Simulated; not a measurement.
## Abstraction of Cl: MgCl2 + C2H9Si2 → MgCl + C2H9ClSi2

Species: MgCl2 `[Cl][Mg][Cl]`, singlet; C2H9Si2 `C[SiH][SiH2]C`, doublet; MgCl, doublet; C2H9ClSi2 `C[SiH2][SiH](C)Cl`, singlet. A radical takes Cl: the energy is the difference in strength between the Mg–Cl bond broken and the Si–Cl bond made.

Shapes, held fixed at every level: PBE0-D4/def2-TZVP. Flexible molecules stand in one conformer, not always the lowest. Programs: an electronic-structure code. Electronic energies: no zero-point or thermal term.

Task: Estimate ΔE of this reaction.

Result: The highest level, CCSD(T)/def2-TZVPP, gives ΔE = -2.4 kJ/mol; the levels span -12.2 to +3.9. That is about zero within the method's error. They disagree on the sign: 2 of 8 are positive. The column of differences is taken from that level and isn't an error. No measured value is set beside it here. Open shells run unrestricted. Outer-core shells of Mg are correlated, in sets that cover them unevenly.

| level | kind | ΔE (kJ/mol) | less CCSD(T)/def2-TZVPP |
| --- | --- | --- | --- |
| MP2/def2-TZVPP | perturbation theory | -12.2 | -9.8 |
| r2SCAN-D4/def2-TZVPP | meta-GGA | +3.9 | +6.3 |
| B3LYP-D4/def2-TZVPP | global hybrid | -2.4 | 0.0 |
| PBE0-D4/def2-TZVPP | global hybrid | -6.0 | -3.6 |
| wB97M-V/def2-TZVPP | range-separated hybrid | -1.4 | +1.0 |
| wB97X-V/def2-TZVPP | range-separated hybrid | -3.1 | -0.7 |
| CCSD/def2-TZVPP | coupled cluster or CI | +0.3 | +2.7 |
| CCSD(T)/def2-TZVPP | coupled cluster or CI | -2.4 | 0.0 |

Timing: 27 timed runs behind this (inputs of 2 to 14 atoms) took 0.65 s to 2.8 min of wall time each (median 2.3 s), on 2 threads of AMD EPYC 7R13 (where recorded), plus one NVIDIA H100 GPU for 13 of the runs. Some hosts and some GPUs were shared with other jobs. The program was a development build.
